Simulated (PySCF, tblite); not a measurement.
Isomers of C5H8FO2 (doublet state), one GFN2-xTB conformer each. Single-point energies are computed at B3LYP/pcH-1 (PySCF, gas phase, no added dispersion term), electronic only. GFN2-xTB treats the open shell by occupation alone, and not every SCF solution was tested for stability.

Question: Rank them by B3LYP/pcH-1 energy, lowest first (kJ/mol).
A. `[CH3:1][CH:2][O:3][C@@H:4]1[O:5][CH2:6][C@H:7]1[F:8]` (doublet state) with C1–C2–O3–C4 169°, C2–O3–C4–O5 -74°
B. `[CH3:1][CH2:2][O:3][C@H:4]1[O:5][CH2:6][C:7]1[F:8]` (doublet state) with C1–C2–O3–C4 179°, C2–O3–C4–O5 72°
C. `[CH2:1][CH2:2][O:3][C@@H:4]1[O:5][CH2:6][C@H:7]1[F:8]` (doublet state) with H–C1–C2–O3 -24° and 162°, C1–C2–O3–C4 -70°, C2–O3–C4–O5 -77°
D. `[CH3:1][CH2:2][O:3][C@@H:4]1[O:5][CH:6][C@H:7]1[F:8]` (doublet state) with C1–C2–O3–C4 73°, C2–O3–C4–O5 -82°
E. `[CH3:1][C@H:2]([F:3])[C@@H:4]1[O:5][CH:6][CH2:7][O:8]1` (doublet state) with C1–C2–C4–O5 33°, C2–C4–O5–C6 -106°, C4–O5–C6–C7 -13°, O5–C6–C7–O8 3°, C6–C7–O8–C4 7°
F. `[CH2:1][C@H:2]([F:3])[CH:4]1[O:5][CH2:6][CH2:7][O:8]1` (doublet state) with H–C1–C2–F3 -168° and 25°, C1–C2–C4–O5 -177°, C2–C4–O5–C6 -94°, C4–O5–C6–C7 -16°, O5–C6–C7–O8 -2°, C6–C7–O8–C4 20°

Answer: E (0.0), F (31.8), A (65.7), D (65.8), B (91.2), C (97.1).

As drawn, the highest has a four-membered ring, which the lowest lacks. Neighbours under 21 kJ/mol apart (C[CH]O[C@@H]1OC[C@H]1F and CCO[C@@H]1O[CH][C@H]1F; CCO[C@H]1OC[C]1F and [CH2]CO[C@@H]1OC[C@H]1F) can change places with a better method, another conformer or zero-point energy. GFN2-xTB itself gives, in the same order: 0.0, 48.9, 80.5, 80.5, 106.1, 121.3. Both levels put the same isomer lowest; measured from each level's own lowest isomer, the values differ by up to 24.2 kJ/mol ([CH2]CO[C@@H]1OC[C@H]1F: 121.3 against 97.1).

Question: What happens when harmonic zero-point energies from GFN2-xTB frequencies are added?

Answer: 
| SMILES | ZPE (kJ/mol) | electronic (kJ/mol) | with ZPE (kJ/mol) |
| --- | --- | --- | --- |
| C[C@H](F)[C@@H]1O[CH]CO1 | 323.0 | 0.0 | 0.0 |
| [CH2][C@H](F)C1OCCO1 | 320.8 | 31.8 | 29.6 |
| C[CH]O[C@@H]1OC[C@H]1F | 319.7 | 65.7 | 62.4 |
| CCO[C@@H]1O[CH][C@H]1F | 322.4 | 65.8 | 65.2 |
| CCO[C@H]1OC[C]1F | 322.1 | 91.2 | 90.3 |
| [CH2]CO[C@@H]1OC[C@H]1F | 316.6 | 97.1 | 90.7 |

The zero-point energies span 6.4 kJ/mol. The order is unchanged.

Wall-clock times with 16 atoms in the input: PySCF (6 runs), 50 to 78 s each. They ran on one thread of various AMD EPYC and Arm Neoverse processors. The times give a sense of scale. The hosts were shared, so the times are rough.
